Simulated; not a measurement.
A nudged elastic band was laid between two geometries of C2H7AlSSi (12 atoms, charge 0, multiplicity 1).

Method: RKS PBE-D4/6-31G* in the program.

```json
{"movable images": "7", "climbing image": "yes", "spring": "5.0 eV/Å²", "optimiser": "quadratic models (default)", "start path": "through a guess of the saddle point", "force threshold": "0.03 eV/Å", "iteration limit": "60", "end points": "relaxed"}
```

First end point:

```xyz
12
Properties=species:S:1:pos:R:3
C -1.383 0.409 0.617
C -0.115 0.151 -0.188
Si 1.364 -0.489 0.780
Al -0.099 -0.181 -2.109
S 0.449 1.716 -1.262
H -1.212 1.148 1.424
H -2.213 0.791 -0.004
H -1.722 -0.531 1.091
H 1.900 0.522 1.757
H 2.467 -0.863 -0.171
H 0.975 -1.725 1.547
H -0.333 -1.003 -3.446
```

Last end point:

```xyz
12
Properties=species:S:1:pos:R:3
C -1.291 0.646 0.619
C -0.113 0.133 -0.203
Si 1.360 -0.513 0.772
Al -0.260 -0.483 -2.046
S 0.531 1.449 -1.536
H -0.992 1.473 1.292
H -2.117 1.021 -0.011
H -1.690 -0.171 1.248
H 0.902 -1.563 1.750
H 2.068 0.570 1.539
H 2.345 -1.152 -0.167
H -0.666 -1.466 -3.223
```

**Question.** What changes between the two ends?

**Answer.** No bond is made or broken. The dihedral S5–C2–Si3–H10 goes from -59 to 62°. The two ends are copies of one structure, up to a mirror image or an exchange of like atoms.

**Question.** Give the energies along the band, and the barrier.

**Answer.** The run converged. The highest image is number 4 of 0 to 8, 2.8 kcal/mol above the ends, which have the same energy within 2 meV. A vibrational analysis at the climbing image gives one clearly imaginary mode, 163i cm⁻¹: a first-order saddle point.

```json
{"image": "0", "path coordinate (Å)": "0.00", "energy (kcal/mol)": "0.0", "dihedral S5–C2–Si3–H10 (°)": "-59"}
{"image": "1", "path coordinate (Å)": "0.60", "energy (kcal/mol)": "0.4", "dihedral S5–C2–Si3–H10 (°)": "-44"}
{"image": "2", "path coordinate (Å)": "1.21", "energy (kcal/mol)": "1.4", "dihedral S5–C2–Si3–H10 (°)": "-29"}
{"image": "3", "path coordinate (Å)": "1.81", "energy (kcal/mol)": "2.4", "dihedral S5–C2–Si3–H10 (°)": "-13"}
{"image": "4", "path coordinate (Å)": "2.41", "energy (kcal/mol)": "2.8", "dihedral S5–C2–Si3–H10 (°)": "3"}
{"image": "5", "path coordinate (Å)": "2.98", "energy (kcal/mol)": "2.4", "dihedral S5–C2–Si3–H10 (°)": "18"}
{"image": "6", "path coordinate (Å)": "3.54", "energy (kcal/mol)": "1.4", "dihedral S5–C2–Si3–H10 (°)": "33"}
{"image": "7", "path coordinate (Å)": "4.10", "energy (kcal/mol)": "0.4", "dihedral S5–C2–Si3–H10 (°)": "48"}
{"image": "8", "path coordinate (Å)": "4.66", "energy (kcal/mol)": "0.0", "dihedral S5–C2–Si3–H10 (°)": "62"}
```

**Question.** What is the geometry of the highest image?

**Answer.** 
```xyz
12
Properties=species:S:1:pos:R:3
C -1.294 0.572 0.612
C -0.087 0.145 -0.222
Si 1.380 -0.509 0.787
Al -0.273 -0.381 -2.090
S 0.483 1.540 -1.507
H -1.037 1.373 1.331
H -2.131 0.942 -0.007
H -1.668 -0.289 1.198
H 1.104 -0.374 2.261
H 2.649 0.220 0.462
H 1.620 -1.972 0.514
H -0.669 -1.322 -3.306
```

**Question.** What are the harmonic wavenumbers there?

**Answer.** 163i, 130, 193, 220, 232, 267, 382, 404, 435, 491, 549, 617, 640, 789, 893, 909, 917, 995, 1080, 1087, 1384, 1454, 1479, 1929, 2145, 2154, 2191, 2954, 3021, 3034 cm⁻¹.

Time of the run: 3.3 min on 2 threads of Arm Neoverse V1, with other jobs on the host, peak memory 0.15 GiB.
